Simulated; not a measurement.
A set of 12 reactions (ligand exchange), with CCSD(T)/CBS values in kJ/mol:

```
                                                                 reaction      ΔE
                              `BCS[SiH2]F` + `OBS` → `F[SiH2]OBS` + `BCS`   -39.6
        `[CH3][V](=[O])([F])[Cl]` + NH₃ → `[NH2][V](=[O])([F])[Cl]` + CH₄   -94.2
               `[CH3][Al]([CH3])[OH]` + H₂S → `[CH3][Al]([OH])[SH]` + CH₄  -125.4
                          `Cl[Si](Cl)(Cl)I` + HI → `Cl[Si](Cl)(I)I` + HCl     9.5
                             `[NH2][Zn][SH]` + HCl → `[SH][Zn][Cl]` + NH₃  -120.3
                                        `CSBCl` + H₂Te → `CSB[TeH]` + HCl    17.9
                  `[Br][Ga]([Br])[Br]` + HCl → `[Cl][Ga]([Br])[Br]` + HBr    13.1
                 `N[C](=O)[GeH2][OH]` + H₂Te → `[OH][GeH2][TeH]` + `NC=O`   -85.0
               `NC[SiH2][NH][AlH2]` + HCl → `[AlH2][NH][SiH2]Cl` + CH₃NH₂  -121.5
                          `[OH][GeH2][Br]` + HBr → `[Br][GeH2][Br]` + H₂O   -49.4
`[CH3][Sn]([CH3])([Cl])[Cl]` + `CCO` → `CC[O][Sn]([CH3])([Cl])[Cl]` + CH₄   -42.5
 `[CH3][GeH]([F])[GeH3]` + `OB(O)O` → `OB(O)[O][GeH3]` + `[CH3][GeH2][F]`     0.7
```

Isolated molecules relaxed with PBE0-D4/def2-TZVP; ΔE leaves out vibrations. CBS: MP2 limit from def2 TZ/QZ plus the TZ coupled-cluster correction, frozen cores. This one scheme is used for every species. Functionals use def2-TZVPP. B3LYP here is the variant with VWN-RPA as its local correlation; programs differ in this. def2 core potentials past Kr. For Br, Ga, Ge, I, Sn, Te, V outer-core shells are correlated without core-valence functions, which leaves a few kJ/mol of doubt a bond. Scalar relativity is left out up to krypton. Each species was taken in one conformer, which may not be the lowest.

(1) Give the mean, mean absolute and largest difference (level minus CCSD(T)/CBS, kJ/mol) for: PBE-D4, PBE0-D4, B3LYP-D4, ωB97X-V, ωB97M-V, r2SCAN, PBE0, B3LYP, HF/def2-TZVPP, SCS-MP2/def2-TZVPP, HF/def2-QZVPP, MP2/def2-QZVPP, SCS-MP2/def2-QZVPP, HF/CBS(def2). (An estimate is asked.)

The largest T1 diagnostic in the set is 0.032, for `[NH2][V](=[O])([F])[Cl]` (customary mark 0.02).

CCSD(T)/CBS is a level of theory with its own doubt, and the functionals carry their triple-zeta basis error, so these figures describe this set and don't rank the functionals.

Answers

(1) Computed: 
| level | mean | mean absolute | largest |
| --- | --- | --- | --- |
| PBE-D4 | 3.3 | 5.5 | 16.2 |
| PBE0-D4 | 2.0 | 3.8 | 10.7 |
| B3LYP-D4 | 0.2 | 3.2 | -9.3 |
| ωB97X-V | 1.9 | 3.7 | 11.1 |
| ωB97M-V | 2.7 | 3.2 | 11.8 |
| r2SCAN | 0.7 | 4.4 | -11.8 |
| PBE0 | 2.8 | 4.7 | 12.0 |
| B3LYP | 1.7 | 5.0 | 13.4 |
| HF/def2-TZVPP | -3.2 | 13.8 | -25.8 |
| SCS-MP2/def2-TZVPP | -1.5 | 5.2 | -19.3 |
| HF/def2-QZVPP | -3.6 | 14.2 | -26.9 |
| MP2/def2-QZVPP | -3.8 | 5.2 | -28.5 |
| SCS-MP2/def2-QZVPP | -2.8 | 4.3 | -16.8 |
| HF/CBS(def2) | -3.7 | 14.3 | -27.1 |

Wall times of runs on species here (2 to 15 atoms): PBE-D4/def2-TZVPP single point (39 runs), 0.2 to 10 s each on 2 to 4 threads, plus one NVIDIA H100 GPU for 2 of the runs; B3LYP-D4/def2-TZVPP single point (39 runs), 0.25 to 14 s each on 2 to 4 threads, plus one NVIDIA H100 GPU for 2 of the runs; wB97X-V/def2-TZVPP single point (39 runs), 0.45 to 22 s each on 2 to 4 threads, plus one NVIDIA H100 GPU for 2 of the runs; wB97M-V/def2-TZVPP single point (39 runs), 0.55 to 30 s each on 2 to 4 threads, plus one NVIDIA H100 GPU for 2 of the runs; MP2/def2-QZVPP single point (27 runs), 4 to 64 s each on 2 to 4 threads, plus one NVIDIA H100 GPU for 4 of the runs; PBE0-D4/def2-TZVP vibrational analysis (35 runs), 0.8 s to 4.7 min each on 2 to 4 threads, plus one NVIDIA H100 GPU for 3 of the runs. They ran on various AMD EPYC, Arm Neoverse and Intel Xeon processors (where recorded). Some hosts and some GPUs were shared with other jobs. The program was a development build.
